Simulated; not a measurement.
Reactions of C2H5AlClN (`NC(Cl)=[CH][AlH2]`).

Isolated molecules relaxed with PBE0-D4/def2-TZVP; ΔE leaves out vibrations. CCSD(T)/CBS adds triple-zeta CCSD(T) − MP2 to the extrapolated MP2 energy (def2 sets, frozen cores). This one scheme is used for every species, atoms too. Double bonds are as drawn, so ΔE can hold a change between cis and trans. DFT in def2-TZVPP. Open shells (•) are unrestricted, without spin–orbit coupling. Spin–orbit coupling would lower the free atoms: a little for Al, C, Cl. One conformer a species, not always the lowest.

```
                                                                      reaction  MP2/CBS(def2) (kJ/mol)  B2PLYP (kJ/mol)  r2SCAN-D4 (kJ/mol)  ωB97M-V (kJ/mol)
                         `N/C(Cl)=[CH]/[AlH2]` + H₂ → `[AlH2]/[CH]=C/Cl` + NH₃                     -47              -53                 -38               -48
                          `N/C(Cl)=[CH]/[AlH2]` → Al• + 2 C• + Cl• + 5 H• + N•                    3520             3414                3473              3473
        `N/C(Cl)=[CH]/[AlH2]` + `CC(C)(C)O` → `CC(C)(C)[O][AlH2]` + `C=C(N)Cl`                    -108             -110                -104              -107
     `N/C(Cl)=[CH]/[AlH2]` + `C[NH][AlH2]` → `C[N]([AlH2])[AlH2]` + `C=C(N)Cl`                     -56              -53                 -49               -54
`N/C(Cl)=[CH]/[AlH2]` + `C[Si](O)(F)Cl` → `C[Si](F)(Cl)[O][AlH2]` + `C=C(N)Cl`                    -136             -138                -129              -133
`N/C(Cl)=[CH]/[AlH2]` + `O[SiH2][AlH2]` → `[AlH2][O][SiH2][AlH2]` + `C=C(N)Cl`                    -131             -135                -127              -130
           `N/C(Cl)=[CH]/[AlH2]` + `N[SiH3]` → `[AlH2][NH][SiH3]` + `C=C(N)Cl`                     -79              -80                 -75               -78
                     `N/C(Cl)=[CH]/[AlH2]` + CH₄ → `C/C(Cl)=[CH]\[AlH2]` + NH₃                      -1                6                  13                 5
                            `N/C(Cl)=[CH]/[AlH2]` + H₂ → `C=C(N)Cl` + `[AlH3]`                      23               11                  23                13
                `N/C(Cl)=[CH]/[AlH2]` + `N=C=O` → `O=C=[N][AlH2]` + `C=C(N)Cl`                    -120             -123                -113              -118
```

Problem. Give the CCSD(T)/CBS values in the same order. (Best estimate.)

Solution. The program gave: -55, 3448, -109, -57, -138, -133, -82, -4, 14, -121 kJ/mol.

Largest T1 diagnostic: 0.018, for Al•.

Wall times of runs on species here (2 to 17 atoms): PBE0-D4/def2-TZVPP single point (20 runs), 0.05 to 11 s each on 2 to 4 threads, plus one NVIDIA H100 GPU for one of the runs; B97M-V/def2-TZVPP single point (17 runs), 0.15 to 16 s each on 2 to 4 threads, plus one NVIDIA H100 GPU for one of the runs; PBE0-D4/def2-TZVP relaxation (20 runs), 0.15 s to 4.5 min each on 2 to 4 threads, plus one NVIDIA H100 GPU for one of the runs; PBE0-D4/def2-TZVP vibrational analysis (15 runs), 0.15 s to 3.5 min each on 2 to 4 threads. They ran on various AMD EPYC and Arm Neoverse processors (where recorded). Some hosts and some GPUs were shared, so the times are rough. The program was a development build.
